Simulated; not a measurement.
The numbers below are computed, except where a source is named.
Lr3+, 100 electrons, occupied as [Hg] 5f14 7s(up 0.5, down 0.5) 6p(up 2.75, down 2.25) (fractional occupations, a model configuration).

Code: a radial shooting solver on a logarithmic mesh with Libxc functionals. Model: scalar-relativistic Kohn-Sham, PBEsol, spin-polarised, spherical densities, finite nucleus; Fermi nuclear charge, rms radius 5.95 fm (estimated from 0.836 A^(1/3) + 0.57 fm).

Energy parts (hartree):
part                       energy
total                 -37480.8153
kinetic                46584.3895
electron-nucleus      -97095.1830
Hartree                13602.5762
exchange-correlation    -572.5979

Orbitals (lengths in bohr, moments of r in powers of bohr; <r^-3> diverges for s and p1/2; r(90%) holds 90 % of the orbital's charge):
orbital  occ.  eigenvalue (hartree)  r(90%)   <1/r>      <r^2>  <r^-3>
1s up       1             -5649.534  0.0215   152.9  0.0001869       -
1s down     1             -5649.533  0.0215   152.9  0.0001869       -
2s up       1             -1106.372  0.0754   36.13   0.002749       -
2s down     1             -1106.371  0.0754   36.13   0.002749       -
2p up       3             -876.7693  0.0761   27.99   0.002641   78090
2p down     3             -876.7685  0.0761   27.99   0.002641   78090
3s up       1             -289.8625   0.183   13.13    0.01769       -
3s down     1             -289.8620   0.183   13.13    0.01769       -
3p up       3             -227.6967   0.196   10.89    0.02000   19820
3p down     3             -227.6962   0.196   10.89    0.02000   19820
3d up       5             -182.9473   0.186   9.952    0.01686    1955
3d down     5             -182.9468   0.186   9.952    0.01686    1955
4s up       1             -79.30135   0.380   5.761    0.07979       -
4s down     1             -79.30050   0.380   5.761    0.07979       -
4p up       3             -59.09666   0.420   4.887    0.09662    5526
4p down     3             -59.09576   0.420   4.887    0.09662    5526
4d up       5             -42.04441   0.444   4.401     0.1043   507.6
4d down     5             -42.04344   0.444   4.401     0.1043   507.6
4f up       7             -25.13071   0.443   4.059    0.09724   117.9
4f down     7             -25.12981   0.443   4.060    0.09724   117.9
5s up       1             -19.42059   0.754   2.687     0.3203       -
5s down     1             -19.41886   0.754   2.687     0.3203       -
5p up       3             -12.87286   0.866   2.260     0.4183    1466
5p down     3             -12.87130   0.866   2.260     0.4182    1466
5d up       5              -6.94768    1.02   1.903     0.5598   113.9
5d down     5              -6.94536    1.02   1.903     0.5594   113.9
5f up       7              -1.56734    1.53   1.361      1.134   15.00
5f down     7              -1.56067    1.53   1.363      1.130   15.05
6s up       1              -3.73517    1.65   1.144      1.516       -
6s down     1              -3.72343    1.65   1.145      1.514       -
6p up    2.75              -2.19955    2.10  0.8825      2.402   231.1
6p down  2.25              -2.18552    2.11  0.8825      2.405   231.2
7s up     0.5              -1.01071    3.88  0.4618      8.337       -
7s down   0.5              -1.00612    3.89  0.4599      8.387       -

The highest occupied level is 7s down at -27.378 eV. The density falls to 0.001 e/bohr^3 at r = 3.84 bohr. Summed over all electrons, <r^2> = 51.49 bohr^2, which gives a Langevin (diamagnetic) susceptibility term of -40.8 x 10^-6 cm^3/mol. The electron density at the nucleus is 1.779e+07 e/bohr^3 (large components only). The spin density at the nucleus is -8.10 e/bohr^3 (1s -1.99, 2s 0.72, 3s 0.82, 4s 0.11, 5s 1.21, 6s -13.56, 7s 4.59). Spin moment in Bohr magnetons: 0.5.

The calculation behind this needed 0.47 s of wall time on one thread (processor not recorded).
